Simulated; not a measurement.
All-electron atom: Si6+ in [He] 2s2 2p4 (the NIST ground configuration). Method: non-relativistic Kohn-Sham, exchange-only LDA, spin-polarised, spherical densities, point nucleus; open shells are filled with parallel spins first; computed with a radial shooting solver on a logarithmic mesh with Libxc functionals.

Normalised radial functions P(r) = r R(r), r in bohr:

r         1s down    2s up   2p up
0.006479   0.5999   0.1707  0.0038
0.00719    0.6590   0.1875  0.0047
0.007914   0.7181   0.2043  0.0057
0.008781   0.7873   0.2239  0.0070
0.009666   0.8559   0.2433  0.0084
0.01064    0.9294   0.2641  0.0101
0.01181    1.0147   0.2881  0.0123
0.013      1.0985   0.3117  0.0148
0.01442    1.1949   0.3388  0.0180
0.01587    1.2889   0.3651  0.0216
0.01747    1.3875   0.3925  0.0259
0.01939    1.4991   0.4234  0.0315
0.02134    1.6059   0.4527  0.0377
0.02368    1.7248   0.4850  0.0457
0.02607    1.8367   0.5149  0.0544
0.02869    1.9493   0.5446  0.0648
0.03184    2.0706   0.5756  0.0781
0.03505    2.1801   0.6027  0.0926
0.03889    2.2938   0.6292  0.1111
0.0428     2.3919   0.6502  0.1311
0.04712    2.4807   0.6667  0.1543
0.05228    2.5635   0.6781  0.1836
0.05755    2.6246   0.6814  0.2148
0.06386    2.6707   0.6752  0.2537
0.07029    2.6918   0.6590  0.2947
0.07737    2.6897   0.6310  0.3410
0.08585    2.6586   0.5859  0.3975
0.0945     2.6017   0.5290  0.4557
0.104      2.5168   0.4563  0.5197
0.1154     2.3935   0.3587  0.5955
0.1271     2.2522   0.2510  0.6710
0.141      2.0724   0.1155  0.7580
0.1552     1.8858  -0.0258  0.8419
0.1708     1.6845  -0.1806  0.9278
0.1895     1.4569  -0.3601  1.0210
0.2086     1.2449  -0.5324  1.1047
0.2315     1.0213  -0.7203  1.1896
0.2548     0.8272  -0.8885  1.2595
0.2805     0.6505  -1.0451  1.3178
0.3113     0.4833  -1.1936  1.3641
0.3426     0.3541  -1.3041  1.3883
0.3802     0.2418  -1.3884  1.3911
0.4185     0.1626  -1.4286  1.3703
0.4606     0.1042  -1.4302  1.3264
0.5111     0.0608  -1.3882  1.2532
0.5626     0.0348  -1.3116  1.1639
0.6243     0.0177  -1.1934  1.0474
0.6872     0.0088  -1.0593  0.9263
0.7564     0.0041  -0.9101  0.7974
0.8394     0.0016  -0.7422  0.6558
0.9239     0.0006  -0.5911  0.5293
1.025      0.0002  -0.4410  0.4031
1.128      0.0001  -0.3212  0.3008
1.242      0.0000  -0.2228  0.2150
1.378      0.0000  -0.1412  0.1416
1.517      0.0000  -0.0872  0.0911
1.684      0.0000  -0.0481  0.0530
1.853      0.0000  -0.0258  0.0300

1s down: eigenvalue -1928.7 eV, 0 radial nodes, <r> = 0.112 bohr, 90 % of the charge inside 0.199 bohr. 2s up: eigenvalue -270.54 eV, 1 radial node at r = 0.153 bohr, <r> = 0.534 bohr, 90 % of the charge inside 0.830 bohr. 2p up: eigenvalue -231.86 eV, 0 radial nodes, <r> = 0.483 bohr, 90 % of the charge inside 0.796 bohr.

Cost: the run behind this needed 0.06 s (wall time) on one thread (processor not recorded).
